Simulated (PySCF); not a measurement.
Magnetisability: `O=C[Si@@H]1C[SiH2][GeH2]1`, C2H8GeOSi2

Geometry (Å), atoms numbered from 1 in this order:
```xyz
14

O     1.9136    1.4178    0.8144
C     1.9855    0.2184    0.9452
Si    0.8015   -0.9394   -0.0408
C     0.1264    0.0946   -1.4798
Si   -1.2894    0.9946   -0.5649
Ge   -1.2949   -0.7259    1.1165
H     2.7127   -0.2216    1.6843
H     1.4720   -2.2438   -0.3400
H    -0.3119   -0.5639   -2.2490
H     0.8702    0.7490   -1.9607
H    -0.8807    2.3277   -0.0393
H    -2.5333    1.1463   -1.3830
H    -2.2977   -1.8667    0.8598
H    -1.2739   -0.3859    2.6152
```

Computed, not measured: GIAO B97-2/pcSseg-1 magnetisability, rotational g tensor and spin-rotation constants, non-relativistic, gas phase in PySCF. Geometry: PBE0-D3(BJ)/def2-SVP.

The calculation is non-relativistic, which matters for the atoms heavier than Zn.

Question: How diamagnetic is it, and how anisotropic?

Answer: Isotropic -1276 × 10⁻³⁰ J/T², or -76.9 × 10⁻⁶ cm³/mol; principal values -1524, -1281, -1024 × 10⁻³⁰ J/T², anisotropy 433 × 10⁻³⁰ J/T² (root of half the summed squared differences of the principal values). The susceptibility is in cgs units.

Question: Split it along the inertial axes a, b, c into diamagnetic and paramagnetic parts about the centre of mass, with the quadrupole moment.

Answer: 
```csv
axis,χ (10⁻⁶ cm³/mol),diamagnetic (10⁻⁶ cm³/mol),paramagnetic (10⁻⁶ cm³/mol),summed x² of all electrons (Å²),quadrupole Θ (D Å)
a,-82.8,-745.5,662.7,177.9,-3.17
b,-74.1,-1031.9,957.8,110.4,+4.52
c,-73.7,-1223.3,1149.6,65.3,-1.35
```
Anisotropies 2χaa − χbb − χcc = -17.8 and 2χbb − χaa − χcc = +8.3 × 10⁻⁶ cm³/mol. Θ is traceless in Buckingham's convention.

Question: And the rotational g tensor?

Answer: 
```tsv
axis	rotational constant (GHz)	g	nuclear part	electronic part
a	1.9527	-0.0291	0.5788	-0.6079
b	1.2367	-0.0261	0.5304	-0.5565
c	1.0263	-0.0202	0.5341	-0.5543
```
Asymmetric top; isotopes 12C, 74Ge, 1H, 16O, 28Si; no vibrational averaging.

The PySCF run behind this (14 atoms in its input) needed 26 s on one thread of Arm Neoverse V2, with a peak memory of 0.88 GiB. The host was shared with other jobs, which can slow a run.
